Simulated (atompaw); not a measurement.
**Pseudopotential generation for In (Z = 49): PAW (atompaw), LDA (PW92), scalar-relativistic.**

```
Element                 : indium
Generator               : atompaw 4.2.0.5
Type                    : PAW
Functional              : LDA (PW92)
Relativity              : scalar-relativistic
Frozen core             : [Ar] 3d10
Valence charge          : 21
Reference configuration : 4s2 4p6 4d10 5s2 5p1
Partial waves           : 4s (bound); 5s (bound); 4p (bound); 5p (bound); 4d (bound); 4d channel at 2.2 Ry
Local potential         : troulliermartins scheme with l = 3 at -0.5 Ry, radius 1.45 bohr
Core correction         : smooth core density matched at 1.25 bohr
Augmentation charge     : besselshape compensation charge, radius 1.45 bohr; PAW radius 1.55 bohr; waves and projectors: bloechl
```

All-electron outer shells of the reference configuration (LDA (PW92), scalar-relativistic, ld1.x):

| shell | level (eV) | outermost node (bohr) | outermost maximum (bohr) |
| --- | --- | --- | --- |
| 3p | -648.73 | 0.14 | 0.31 |
| 3d | -433.01 | – | 0.26 |
| 4s | -119.47 | 0.41 | 0.77 |
| 4p | -78.05 | 0.42 | 0.82 |
| 4d | -18.72 | 0.40 | 0.94 |
| 5s | -8.48 | 1.02 | 2.13 |
| 5p | -2.70 | 1.14 | 2.85 |

Calculated quality:

```
Cutoffs needed                                           : 140 Ry and 180 Ry (the cutoffs (Ry, on a coarse ladder) from which the occupation-weighted sum of valence levels, in a spherical-Bessel basis at the reference potential, stays within 10 and 1 mRy of its value at 400 Ry)
Ghost test                                               : no extra level below or beside the all-electron valence levels (s, p, d, f tested) (spherical-Bessel basis up to 400 Ry, 20 bohr box)
Lowest eigenvalue of the overlap operator                : 0.34 (s channel)
Overlap eigenvalues printed by atompaw (projector basis) : 0.12, 0.161, 0.37, 1.74, 3.88, 11.5
Warning                                                  : the pseudo core plus compensation charge is negative at some radii, so no UPF file was written
Share of each valence orbital outside the PAW sphere     : 4s 2 %, 5s 90 %, 4p 5 %, 5p 97 %, 4d 20 %
```

Generation and tests took about 3.6 s on one core of a shared server CPU.
